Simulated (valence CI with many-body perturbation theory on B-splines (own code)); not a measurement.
The numbers below are computed, except where a source is named.
Energy levels of Mt⁹⁵⁺

Level of theory: configuration interaction combined with many-body perturbation theory (CI+MBPT): four valence electrons over a frozen Dirac-Fock core [Ne], a basis of 11 s, 11 p, 10 d, 8 f, 5 g, 2 h functions for each j, with the one-electron correlation potential Σ1, the two-electron term Σ2, the three-electron term Σ3, Breit, model QED; selected CI, second order for the rest, scaled by the run's own slope (own B-spline code, finite nucleus).

No measured spectrum was set against this ion. As an estimate, large intervals hold to a few tenths of a per cent, small ones and those within an open d or f shell to about a per cent. Among the levels kept, up to 700 cm⁻¹ of a level comes from second order outside the variational space, and about a tenth of that is noise between levels of different J, which matters for small intervals.

Levels 91 to 135 of 177, with energies above the lowest level, (3s^2 3p1/2^2) J=0. "Leading %" is the weight of the configuration and term that name the level; weights of strongly mixed levels are sums over their largest components and can fall short, so below about 35 % the name and the second component can differ from the true leading terms, or belong to a minority configuration. In the jj column 3d3/2^4 stands for four electrons in 3d with j = 3/2.

```csv
No.,Configuration,Term,J,E (× 10³ cm⁻¹),Leading %,Leading jj,Second component
91,3s3p3d²,³D°,1,54056,47,3s 3p1/2 3d3/2 3d5/2 (96 %),14 % 3s3p3d² ³P°
92,3p³3d,¹P°,1,54092,19,3p1/2^2 3p3/2 3d5/2 (66 %),19 % 3p³3d ³P°
93,3s3p3d²,³P°,0,54101,49,3s 3p1/2 3d3/2 3d5/2 (99 %),27 % 3s3p3d² ⁵D°
94,3s3p3d²,³P°,2,54270,23,3s 3p1/2 3d3/2 3d5/2 (100 %),16 % 3s3p3d² ⁵D°
95,3s3p3d²,⁵D°,3,54273,12,3s 3p1/2 3d3/2 3d5/2 (81 %),10 % 3s3p3d² ³G°
96,3s3p3d²,³F°,4,54364,31,3s 3p1/2 3d3/2 3d5/2 (82 %),13 % 3s3p3d² ⁵D°
97,3s3p3d²,³F°,2,54519,12,3s 3p1/2 3d3/2 3d5/2 (83 %),10 % 3s3p3d² ³P°
98,3s3p3d²,³G°,3,54524,21,3s 3p1/2 3d3/2 3d5/2 (81 %),15 % 3s3p3d² ¹F°
99,3s3p3d²,¹P°,1,54690,13,3s 3p1/2 3d3/2 3d5/2 (70 %),10 % 3s3p3d² ³P°
100,3s²3d²,³F,4,55405,77,3s^2 3d5/2^2 (99 %),22 % 3s²3d² ¹G
101,3s²3d²,¹D,2,55547,47,3s^2 3d5/2^2 (99 %),45 % 3s²3d² ³P
102,3s²3d²,¹S,0,55896,62,3s^2 3d5/2^2 (98 %),37 % 3s²3d² ³P
103,3p²3d²,³F,3,56671,34,3p1/2^2 3d3/2 3d5/2 (99 %),19 % 3p²3d² ⁵G
104,3p²3d²,³P,2,56817,23,3p1/2^2 3d3/2 3d5/2 (99 %),19 % 3p²3d² ³F
105,3p²3d²,¹G,4,56855,27,3p1/2^2 3d3/2 3d5/2 (99 %),21 % 3p²3d² ³H
106,3p²3d²,³P,1,56906,38,3p1/2^2 3d3/2 3d5/2 (99 %),29 % 3p²3d² ⁵D
107,3s3p3d²,⁵D°,4,57622,36,3s 3p1/2 3d5/2^2 (100 %),20 % 3s3p3d² ³F°
108,3s3p3d²,³D°,2,57827,25,3s 3p1/2 3d5/2^2 (100 %),18 % 3s3p3d² ³P°
109,3s3p3d²,³G°,5,57849,42,3s 3p1/2 3d5/2^2 (100 %),21 % 3s3p3d² ⁵G°
110,3s3p3d²,³D°,3,58041,31,3s 3p1/2 3d5/2^2 (100 %),22 % 3s3p3d² ³F°
111,3s3p3d²,³G°,4,58080,29,3s 3p1/2 3d5/2^2 (100 %),19 % 3s3p3d² ¹G°
112,3s3p3d²,³D°,3,58101,37,3s 3p1/2 3d5/2^2 (99 %),16 % 3s3p3d² ³F°
113,3s3p3d²,³F°,2,58171,27,3s 3p1/2 3d5/2^2 (99 %),24 % 3s3p3d² ¹D°
114,3s3p3d²,³D°,1,58184,30,3s 3p1/2 3d5/2^2 (99 %),15 % 3s3p3d² ³P°
115,3s3p3d²,³P°,0,58211,75,3s 3p1/2 3d5/2^2 (100 %),20 % 3s3p3d² ⁵D°
116,3s3p3d²,³P°,1,58449,47,3s 3p1/2 3d5/2^2 (99 %),20 % 3s3p3d² ¹P°
117,3p²3d²,³F,4,60820,35,3p1/2^2 3d5/2^2 (99 %),13 % 3p²3d² ⁵D
118,3p²3d²,³P,2,60964,23,3p1/2^2 3d5/2^2 (99 %),16 % 3p²3d² ¹D
119,3p²3d²,³P,0,61310,62,3p1/2^2 3d5/2^2 (99 %),20 % 3p²3d² ¹S
120,3s3p³,³P°,2,64830,50,3s 3p3/2^3 (100 %),21 % 3s3p³ ⁵S°
121,3s3p³,¹P°,1,65306,34,3s 3p3/2^3 (99 %),26 % 3s3p³ ³D°
122,3s²3p4s,³P°,0,66689,100,3s^2 3p1/2 4s (100 %),
123,3s²3p4s,³P°,1,66717,67,3s^2 3p1/2 4s (100 %),33 % 3s²3p4s ¹P°
124,3p⁴,¹D,2,67442,19,3s 3p3/2^2 3d3/2 (71 %),17 % 3s3p²3d ⁵P
125,3s3p²3d,⁵P,1,67557,34,3s 3p3/2^2 3d3/2 (72 %),27 % 3p⁴ ³P
126,3s3p²3d,³F,3,67665,25,3s 3p3/2^2 3d3/2 (99 %),24 % 3s3p²3d ⁵D
127,3p⁴,³P,1,67721,50,3p1/2 3p3/2^3 (50 %),10 % 3s3p²3d ⁵P
128,3s3p²3d,³F,4,67724,43,3s 3p3/2^2 3d3/2 (100 %),22 % 3s3p²3d ⁵F
129,3s²3p4p,³D,1,67769,74,3s^2 3p1/2 4p1/2 (100 %),22 % 3s²3p4p ¹P
130,3p⁴,¹D,2,67781,26,3s 3p3/2^2 3d3/2 (60 %),15 % 3s3p²3d ⁵D
131,3s²3p4p,³P,0,68051,67,3s^2 3p1/2 4p1/2 (100 %),33 % 3s²3p4p ¹S
132,3s3p²3d,³D,1,68100,61,3s 3p3/2^2 3d3/2 (95 %),14 % 3s3p²3d ⁵F
133,3s3p²3d,³F,3,68264,32,3s 3p3/2^2 3d3/2 (99 %),29 % 3s3p²3d ¹F
134,3s3p²3d,³D,2,68271,47,3s 3p3/2^2 3d3/2 (98 %),26 % 3s3p²3d ¹D
135,3s3p²3d,³P,0,68301,79,3s 3p3/2^2 3d3/2 (99 %),10 % 3s3p²3d ⁵D
```

The run behind this took 3.5 min of wall time on one thread of Arm Neoverse N1. The host was shared, so the time is rough.
